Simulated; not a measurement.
Reaction (substitution at a C–Al bond): `OB[CH2][AlH2]` + H–F → `OBCF` + `[AlH3]`

Isolated molecules relaxed with PBE0-D4/def2-TZVP; ΔE leaves out vibrations. CCSD(T)/CBS is the MP2 limit (def2-TZVPP, def2-QZVPP) plus CCSD(T) − MP2 in def2-TZVPP, frozen cores. This one scheme is used for every species. DFT in def2-TZVPP. HSE06 is defined as in plane-wave codes. Each species was taken in one conformer, which may not be the lowest.

(1) Is it downhill or uphill in electronic energy at CCSD(T)/CBS, and by how much? (An estimate is asked.)

(2) What do these levels give: r2SCAN-D4, ωB97X-V, ωB97M-V, HSE06, CAM-B3LYP, HF/def2-SVP? (Best estimate.)

Largest T1 diagnostic among the species: 0.012.

Results:

(1) Computed: Uphill: ΔE = +134.5 kJ/mol.

(2) The calculation gave: r2SCAN-D4 127.6, ωB97X-V 114.6, ωB97M-V 122.6, HSE06 125.5, CAM-B3LYP 108.7, HF/def2-SVP 82.9 kJ/mol.

At CCSD(T), def2-SVP lies −26.4 kJ/mol from the extrapolated value and def2-TZVPP −5.2 kJ/mol. Leaving LDA and LC-ωPBE aside and taking each functional with its dispersion term where it has one, the values, not all of them listed here, spread over 20.9 kJ/mol, from CAM-B3LYP-D4 to PBE-QIDH. LDA lies +7.4 kJ/mol from PBE without D4.

Wall-clock times of runs on species here (2 to 10 atoms): CCSD(T)/def2-SVP single point (4 runs), 0.15 to 3.7 s each; PBE0-D4/def2-TZVP vibrational analysis (4 runs), 1.2 s to 2.6 min each. They ran on 2 threads of Arm Neoverse V1 (where recorded). Some hosts were shared, so the times are rough. The program was a development build.
